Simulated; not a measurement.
Ionisation ladder of tungsten, from W to W21+. Each ion is in the ground configuration listed by NIST, and IE = E(next ion) - E(this ion). Method: scalar-relativistic Kohn-Sham, PBE, spin-polarised, spherical densities, finite nucleus; open shells are filled with parallel spins first (spin-orbit coupling, left out, can overturn this in heavy ions); Fermi nuclear charge, rms radius 5.3658 fm; computed with a radial shooting solver on a logarithmic mesh with Libxc functionals.

species           configuration  E (hartree)  IE, Delta-SCF (eV)  -e(HOMO) (eV)     HOMO  <r> HOMO (bohr)  IE, NIST (eV)       kind  error (eV)
W             [Xe] 4f14 5d4 6s2  -16140.0734               7.530          4.759  6s down             3.33          7.864       exp.      -0.334
W+            [Xe] 4f14 5d4 6s1  -16139.7967              16.485         12.750    5d up             1.95           16.4  semi-emp.      +0.115
W2+               [Xe] 4f14 5d4  -16139.1909              26.438         20.959    5d up             1.86           26.0  semi-emp.      +0.438
W3+               [Xe] 4f14 5d3  -16138.2193              38.130         32.118    5d up             1.75           38.2  semi-emp.      -0.070
W4+               [Xe] 4f14 5d2  -16136.8181              50.749         44.312    5d up             1.66           51.6  semi-emp.      -0.851
W5+               [Xe] 4f14 5d1  -16134.9531              64.116         57.337    5d up             1.59          64.77  semi-emp.      -0.654
W6+                   [Xe] 4f14  -16132.5969              122.97         109.19       4f            0.600          122.0  semi-emp.        +1.0
W7+                   [Xe] 4f13  -16128.0777              144.41         136.63  5p down             1.16            141  semi-emp.        +3.2
W8+      [Kr] 4d10 4f14 5s2 5p4  -16122.7709              160.68         150.62  4f down            0.588            160  semi-emp.        +0.5
W9+      [Kr] 4d10 4f14 5s2 5p3  -16116.8662              183.63         172.22  4f down            0.582            179  semi-emp.        +4.6
W10+     [Kr] 4d10 4f14 5s2 5p2  -16110.1180              210.57         193.34    5p up             1.11            209  semi-emp.        +1.7
W11+     [Kr] 4d10 4f13 5s2 5p2  -16102.3798              214.68         216.84    5p up             1.08            232  semi-emp.       -16.9
W12+         [Kr] 4d10 4f14 5s2  -16094.4905              258.66         242.24       4f            0.571            258  semi-emp.        +0.4
W13+         [Kr] 4d10 4f13 5s2  -16084.9850              292.46         275.32  4f down            0.557            291  semi-emp.        +1.8
W14+         [Kr] 4d10 4f12 5s2  -16074.2374              327.66         309.84  4f down            0.544            325  semi-emp.        +2.4
W15+         [Kr] 4d10 4f11 5s2  -16062.1959              365.51         345.74  4f down            0.532            362  semi-emp.        +3.6
W16+         [Kr] 4d10 4f11 5s1  -16048.7635              392.71         373.43  4f down            0.527            388  semi-emp.        +4.8
W17+             [Kr] 4d10 4f11  -16034.3316              421.45         402.28  4f down            0.523            421  semi-emp.        +0.7
W18+             [Kr] 4d10 4f10  -16018.8436              460.66         440.89  4f down            0.513            462  semi-emp.        -1.4
W19+              [Kr] 4d10 4f9  -16001.9146              501.07         480.71  4f down            0.503            503  semi-emp.        -1.5
W20+              [Kr] 4d10 4f8  -15983.5007              542.62         521.70  4f down            0.494            543  semi-emp.        -0.8
W21+              [Kr] 4d10 4f7  -15963.5599              596.18         574.28    4f up            0.482            595  semi-emp.        +1.7

Reference values: NIST Atomic Spectra Database (exp. = measured, semi-emp. = semi-empirical, theory = theoretical value adopted there). Errors are taken from the NIST values before rounding. The ionisation energy per charge of the ion left behind rises most, in proportion, at W6+ ([Xe] 4f14), from 10.686 to 17.567 eV. Against the entries that are not theoretical the mean signed error is -0.1 % and the largest -7.3 %. Open shells are spherical and high-spin; term and fine-structure splittings are not resolved. Spin-orbit splitting is averaged out at the scalar-relativistic level.

Cost: 23 timed runs behind this took 0.18 to 3.3 s of wall time each (median 0.22 s), on one thread (processor not recorded).
